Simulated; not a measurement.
A set of 12 reactions (ligand exchange), with CCSD(T)/CBS values in kJ/mol:

| reaction | ΔE |
| --- | --- |
| `OB(O)Br` + H₂S → `OB(O)S` + HBr | 22.6 |
| `CN(C)[Si]Cl` + CH₃OH → `CO[Si]Cl` + `CNC` | -25.6 |
| `CC[SiH2][SiH3]` + `OBO` → `OBO[SiH2][SiH3]` + `CC` | -90.7 |
| `C[NH][SnH]([F])[O]C` + HCl → `C[NH][SnH]([Cl])[O]C` + H–F | -37.3 |
| `[CH3][In]([NH2])[NH2]` + H₂Te → `[CH3][In]([NH2])[TeH]` + NH₃ | -127.1 |
| `C[Si](O)(F)[TeH]` + H–F → `C[Si](O)(F)F` + H₂Te | -100.6 |
| `COB(N)N` + `O[SiH3]` → `NB(N)O[SiH3]` + CH₃OH | -6.2 |
| `CN(C)[Si]Cl` + `CNC` → `CN(C)[Si]N(C)C` + HCl | 57.7 |
| `[BH2][Al]([NH2])[NH2]` + HCl → `[NH2][Al]([NH2])[Cl]` + BH₃ | -196.2 |
| `O[SiH2][SiH](O)[SiH3]` + `N=C(N)[SeH]` → `N=C(N)[Se][SiH3]` + `O[SiH2][SiH2]O` | -63.1 |
| `[SiH3]C[SiH](Cl)Cl` + `CN[SiH2]F` → `CN([SiH3])[SiH2]F` + `C[SiH](Cl)Cl` | -47.9 |
| `O[SiH2][NH][ZnH]` + `N[Si](O)(F)F` → `O[SiH2]N[Si](O)(F)F` + `[NH2][ZnH]` | 15.9 |

Gas-phase electronic energies from the program, PBE0-D4/def2-TZVP geometries. CCSD(T)/CBS is the MP2 limit (def2-TZVPP, def2-QZVPP) plus CCSD(T) − MP2 in def2-TZVPP, frozen cores. This one scheme is used for every species. Functionals use def2-TZVPP. B3LYP here is the variant with VWN-RPA as its local correlation; programs differ in this. Elements past krypton have def2 core potentials. For Br, In, Se, Sn, Te outer-core shells are correlated without core-valence functions, which leaves a few kJ/mol of doubt a bond. Scalar relativity is left out up to krypton. Each species was taken in one conformer, which may not be the lowest.

(1) Give the mean, mean absolute and largest difference (level minus CCSD(T)/CBS, kJ/mol) for: PBE-D4, r2SCAN-D4, B3LYP-D4, ωB97X-V, ωB97M-V, B2PLYP, PBE, B3LYP, HF/def2-TZVPP, MP2/def2-TZVPP, CCSD(T)/def2-TZVPP, SCS-MP2/def2-QZVPP, MP2/CBS(def2), CCSD/CBS(def2). (An estimate is asked.)

The largest T1 diagnostic in the set is 0.016, for `[NH2][ZnH]` (customary mark 0.02).

CCSD(T)/CBS is a level of theory with its own doubt, and the functionals carry their triple-zeta basis error, so these figures describe this set and don't rank the functionals.

Results:

(1) The calculation gave: 
```tsv
level	mean	mean absolute	largest
PBE-D4	5.3	7.0	16.6
r2SCAN-D4	0.4	2.9	-7.3
B3LYP-D4	-1.0	3.4	-6.7
ωB97X-V	0.6	3.7	-8.7
ωB97M-V	-0.3	3.1	-8.8
B2PLYP	-1.1	4.7	-13.6
PBE	6.0	7.6	17.5
B3LYP	0.1	6.9	-18.1
HF/def2-TZVPP	-6.8	12.7	-37.3
MP2/def2-TZVPP	-2.0	3.2	-10.6
CCSD(T)/def2-TZVPP	0.0	2.6	-9.4
SCS-MP2/def2-QZVPP	-2.3	3.1	-9.9
MP2/CBS(def2)	-2.1	4.9	-13.0
CCSD/CBS(def2)	-0.8	1.7	-5.5
```

Wall-clock times of runs on species here (2 to 19 atoms): PBE-D4/def2-TZVPP single point (41 runs), 0.2 to 17 s each on 2 to 4 threads, plus one NVIDIA H100 GPU for 4 of the runs; B97M-V/def2-TZVPP single point (32 runs), 0.45 to 18 s each on 2 to 4 threads, plus one NVIDIA H100 GPU for one of the runs; wB97M-V/def2-TZVPP single point (41 runs), 0.55 to 39 s each on 2 to 4 threads, plus one NVIDIA H100 GPU for 4 of the runs; PBE0-D4/def2-TZVP vibrational analysis (31 runs), 1.2 s to 4 min each on 2 to 4 threads, plus one NVIDIA H100 GPU for one of the runs. They ran on various AMD EPYC, Arm Neoverse and Intel Xeon processors (where recorded). Some hosts and some GPUs were shared, so the times are rough. The program was a development build.
